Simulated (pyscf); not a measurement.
Single points on ωB97X-D3(BJ)/def2-SVP structures (PySCF, gas phase).

Q: For H₂N–CH₂–CH₂–Al(NH₂)–NH₂ -> H₃C–CH₂–NH–Al(NH₂)–NH₂, a concerted two-bond exchange (singlet surface; H–N, Al–C broken, Al–N, C–H formed), PBE/def2-TZVP gives ΔE‡ = 2.10 eV and ΔE = -0.42 eV (zero: the reactant's lowest minimum found). In which direction and how far do r²SCAN/def2-TZVP, B3LYP-D3(BJ)/def2-TZVP, ωB97M-D3(BJ)/def2-TZVP move these?

A: r²SCAN: ΔE‡ = 2.21 eV, ΔE = -0.44 eV; B3LYP-D3(BJ): ΔE‡ = 2.38 eV, ΔE = -0.50 eV; ωB97M-D3(BJ): ΔE‡ = 2.38 eV, ΔE = -0.42 eV. PBE's barrier lies under all of them, by 0.11 to 0.28 eV. Its reaction energy matches one of them and lies within 0.09 eV of the others. Low barriers are usual for a GGA, whose delocalisation error favours stretched bonds. On the product side the descent ends in a point that may be a rotor saddle (no frequency run), 0.06 eV over the lowest minimum found and 2.75 eV under the saddle at ωB97X-D3(BJ)/def2-TZVP. What is counted as formed (Al–N) is already present as a longer contact in the reactant, a single molecule closed into a ring by this dative Al–N contact. This is the saddle that the search found; another between the same sides may lie lower.
